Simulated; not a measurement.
## Which is lower?

The two ends of one reaction step of CH$_{5}$AlClN, singlet (PBE0-D4/def2-TZVP).

A:

Al1  (-0.445, 0.414, 0.088)
N2  (0.505, 1.422, -0.998)
C3  (0.063, -1.379, 0.613)
H4  (1.008, -1.688, 0.160)
Cl5  (-2.223, 1.279, 0.816)
H6  (1.375, 1.150, -1.424)
H7  (0.251, 2.356, -1.277)
H8  (0.169, -1.451, 1.700)
H9  (-0.704, -2.102, 0.322)
(Å)

B:

| atom | x (Å) | y (Å) | z (Å) |
| --- | --- | --- | --- |
| Al1 | -0.7221 | 0.1076 | 0.4537 |
| N2 | 0.5947 | 0.8869 | -0.8545 |
| C3 | -0.2277 | -1.5446 | 0.9224 |
| H4 | 1.3124 | 0.1827 | -1.0061 |
| Cl5 | -2.0986 | 1.7056 | 0.6245 |
| H6 | 0.1755 | 1.1138 | -1.7517 |
| H7 | 1.0434 | 1.7314 | -0.5116 |
| H8 | -0.7543 | -2.1939 | 1.6129 |
| H9 | 0.6766 | -1.9895 | 0.5105 |

Computed with an electronic-structure code (basis: def2-TZVPP); correlated methods freeze the cores. B3LYP uses VWN-RPA correlation.

Which structure is lower at CCSD(T), and by how much? (Judge from chemistry; the value comes from the calculation.)

By the calculation: A, by 2.500 eV (electronic energy, against the other). By their contacts, A is CH₅AlClN ([CH3][Al]([NH2])[Cl]) and B is CH₅AlClN ([CH2][Al]([NH3])[Cl]).

All methods give the same order:

```
      method  E(B) − E(A) (eV)
       SPW92             2.358
      PBE-D4             2.391
     BLYP-D4             2.436
   r2SCAN-D4             2.509
      B97M-V             2.520
     PBE0-D4             2.509
    B3LYP-D4             2.533
  r2SCAN0-D4             2.581
    BHLYP-D4             2.658
CAM-B3LYP-D4             2.622
     wB97X-V             2.633
     wB97M-V             2.562
      B2PLYP             2.543
    PBE-QIDH             2.579
  RPA on PBE             2.445
          HF             2.776
         MP2             2.549
        CCSD             2.566
     CCSD(T)             2.500
```

T1 diagnostic: at most 0.012.

Labels in which every atom is bracketed show which atoms are joined, not bond orders.

For scale, one of the runs: CCSD(T)/def2-TZVPP, 216 basis functions, launched by `dft run in.yaml --threads 4 --pin off --events-out ev --progress --plain --max-ram 9574MiB`. Hardware: 4 CPU threads of an Arm Neoverse V1, shared host. Wall time 47 s; peak host memory 3 GiB.
